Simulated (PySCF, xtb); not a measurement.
B(Cl)2(Me)(OH2) (CH₅BCl₂O), SMILES ClB(C)Cl.O (of its parts, which are bonded in the computed structure), neutral, multiplicity 1.

Harmonic wavenumbers (cm⁻¹) from GFN2-xTB (xtb) at its own minimum, in rising order: 136, 169, 186, 207, 259, 263, 301, 407, 468, 491, 759, 761, 906, 956, 1010, 1395, 1402, 1485, 1488, 3040, 3043, 3053, 3389, 3394.

Problem. What does PBE-D3(BJ)/def2-SVP run with PySCF give at its own minimum? (An estimate is asked for; the answer gives what the named calculation found.)

Solution. 198, 200, 223, 234, 283, 289, 317, 445, 528, 585, 734, 804, 867, 997, 1062, 1290, 1387, 1390, 1541, 2976, 3069, 3071, 3503, 3582. Paired by order, the mean absolute difference is 54 cm⁻¹ and the zero-point energies are 41.4 and 42.3 kcal/mol.
